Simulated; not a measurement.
In(NCMe)Cl3 (C2H3Cl3InN), relaxed as a singlet with RKS r2SCAN-D4/def2-SVP, starting from the GFN2-xTB geometry. Force threshold 0.02 eV/Å.

In the def2 sets In takes a core potential; there is no spin–orbit coupling.

Start:

```xyz
10

C     0.423    0.810    0.071
C     1.093    2.063    0.173
Cl   -0.032   -3.021   -2.031
Cl   -3.327   -1.434   -0.498
Cl   -0.612   -3.062    1.892
In   -1.219   -2.306   -0.194
N    -0.116   -0.197   -0.010
H     0.711    2.610    1.035
H     0.917    2.643   -0.733
H     2.162    1.893    0.294
```

| step | energy (eV) | largest force component (eV/Å) | SCF passes |
| --- | --- | --- | --- |
| 1 | -46342.0864 | 1.835 | 19 |
| 2 | -46342.1755 | 0.421 | 21 |
| 3 | -46342.1815 | 0.085 | 20 |
| 4 | -46342.1816 | 0.022 | 23 |
| 5 | -46342.1817 | 0.004 | 13 |

Force components are those of the run's own axes.

End:

```xyz
10

C     0.4260    0.8127    0.0704
C     1.1035    2.0840    0.1749
Cl   -0.0402   -3.0808   -2.0621
Cl   -3.3837   -1.4687   -0.5053
Cl   -0.6296   -3.1211    1.9193
In   -1.1922   -2.2531   -0.1896
N    -0.1168   -0.2055   -0.0131
H     0.7205    2.6385    1.0444
H     0.9283    2.6742   -0.7367
H     2.1843    1.9197    0.2977
```

By distances, no bond broke or formed. The bond that changes most is In6–N7, from 2.39 to 2.32 Å (atoms count from 1).

No frequencies were taken in this run, so the end may be a saddle point.

Run time 11 s (4 threads of Arm Neoverse V2 on a shared host).
